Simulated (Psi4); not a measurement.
H3B, quintet, geometry from GFN2-xTB of the parent state (a higher spin typed on purpose: for a closed-shell molecule this is an excited state).

The Psi4 input:
```
memory 2 GB

molecule mol {
0 5
  B     0.000000    0.000000   -0.000000
  H    -1.135864   -0.056950   -0.250068
  H     0.422067   -0.569597    0.923787
  H     0.713797    0.626546   -0.673719
}

set basis 6-31g*
set reference uhf

energy('mp2')
print_variables()
```

Problem. What does this run give for the MP2 correlation energy, number of basis functions, SCF-reference <S^2>?

Solution. 
```yaml
MP2 correlation energy: -0.0704 Eh
number_of_basis_functions: 21
SCF-reference <S^2>: 6.007
```

These values belong to the state on which the SCF converged, which isn't shown to be the lowest.
